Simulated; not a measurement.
Consider the ligand exchange at a B–N bond: `C=NB(F)Cl` + `CC(C)N` → `CC(C)NB(F)Cl` + `C=N`.

Calculated with an electronic-structure code (gas phase, PBE0-D4/def2-TZVP geometries, no zero-point term in ΔE). CBS: MP2 limit from def2 TZ/QZ plus the TZ coupled-cluster correction, frozen cores. This one scheme is used for every species. DFT in def2-TZVPP. B3LYP here is the variant with VWN-RPA as its local correlation; programs differ in this. One conformer a species, not always the lowest.

| level | ΔE (kcal/mol) | difference from CCSD(T)/CBS |
| --- | --- | --- |
| PBE-D4 | -11.7 | 2.5 |
| r2SCAN-D4 | -12.3 | 1.9 |
| PBE0-D4 | -12.8 | 1.4 |
| B3LYP-D4 | -12.5 | 1.7 |
| ωB97X-V | -13.7 | 0.5 |
| ωB97M-V | -13.7 | 0.5 |
| B2PLYP | -12.7 | 1.5 |
| PBE | -11.0 | 3.2 |
| r2SCAN | -11.9 | 2.3 |
| PBE0 | -12.0 | 2.2 |
| B3LYP | -11.4 | 2.8 |
| HF/def2-TZVPP | -13.3 | 0.9 |
| MP2/def2-TZVPP | -14.3 | -0.1 |
| SCS-MP2/def2-TZVPP | -14.2 | 0.0 |
| CCSD/def2-TZVPP | -14.5 | -0.3 |
| CCSD(T)/def2-TZVPP | -14.6 | -0.4 |
| HF/def2-QZVPP | -13.1 | 1.1 |
| MP2/def2-QZVPP | -14.1 | 0.1 |
| SCS-MP2/def2-QZVPP | -13.9 | 0.3 |
| HF/CBS(def2) | -13.1 | 1.1 |
| MP2/CBS(def2) | -13.9 | 0.3 |
| CCSD/CBS(def2) | -14.1 | 0.1 |
| CCSD(T)/CBS | -14.2 | 0 |

Largest T1 diagnostic among the species: 0.013.

From PBE to PBE0 (25 % exact exchange), in def2-TZVPP and without D4, ΔE moves by −1.1 kcal/mol. The D4 term adds −1.1 kcal/mol with B3LYP and −0.7 kcal/mol with PBE0; it sums over pairs of atoms, weighted by their polarisabilities, and B3LYP, whose exchange is more repulsive, gets the larger term. In def2-TZVPP, CCSD(T) changes the Hartree–Fock value by −1.3 kcal/mol (the triples alone add −0.1 kcal/mol) and MP2 changes it by −1.1 kcal/mol.

CCSD(T)/CBS has its own doubt, a few kJ/mol and more with outer-core shells, so smaller differences from it don't rank the levels.

Wall-clock times of runs on species here (5 to 15 atoms): PBE0-D4/def2-TZVPP single point (4 runs), 0.8 to 2.5 s each on 2 to 4 threads, plus one NVIDIA H100 GPU for one of the runs; PBE0-D4/def2-TZVP vibrational analysis (3 runs), 11 s to 1.7 min each on 2 to 4 threads. They ran on AMD EPYC 7R13 or Arm Neoverse V2 (where recorded). Some hosts and some GPUs were shared with other jobs. The program was a development build.
